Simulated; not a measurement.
Correlation energies from several functionals, in hartree. Species: Rn [Rn]; Mg+ [Ne] 3s1; Cu [Ar] 3d10 4s1; Ti4+ [Ar]. Method: non-relativistic Kohn-Sham, exchange-only B88, spin-polarised, spherical densities, point nucleus; computed with a radial shooting solver on a logarithmic mesh with Libxc functionals. Every spin shell is full or empty, so the densities are truly spherical. Functionals are evaluated on that one density, not self-consistently.

| functional | Rn | Mg+ | Cu | Ti4+ |
|---|---|---|---|---|
| PW92 | -8.9890 | -0.84136 | -2.5412 | -1.5854 |
| VWN5 | -9.0245 | -0.84565 | -2.5534 | -1.5929 |
| PZ | -8.9994 | -0.83822 | -2.5363 | -1.5824 |
| Wigner | -4.6449 | -0.53672 | -1.5119 | -0.95736 |
| Chachiyo | -8.8924 | -0.82561 | -2.5012 | -1.5599 |
| PBE | -5.3203 | -0.38143 | -1.3387 | -0.76484 |
| LYP | -4.6671 | -0.42803 | -1.3676 | -0.81474 |
| P86 | -5.9799 | -0.42724 | -1.5224 | -0.87711 |
| AM05 | -8.4785 | -0.75795 | -2.3380 | -1.4450 |
| OP (B88) | -4.5769 | -0.41745 | -1.3164 | -0.79804 |
| TPSS | -5.3181 | -0.38289 | -1.3413 | -0.76932 |
| revTPSS | -5.3638 | -0.39329 | -1.3642 | -0.78410 |
| r2SCAN | -5.3641 | -0.38219 | -1.3705 | -0.75676 |
| B95 | -6.6035 | -0.44135 | -1.5965 | -0.92992 |
| Tao-Mo | -5.2011 | -0.34359 | -1.2751 | -0.71104 |

Cost: 4 timed runs behind this needed 0.1 to 0.26 s of wall time each, on one thread (processor not recorded).
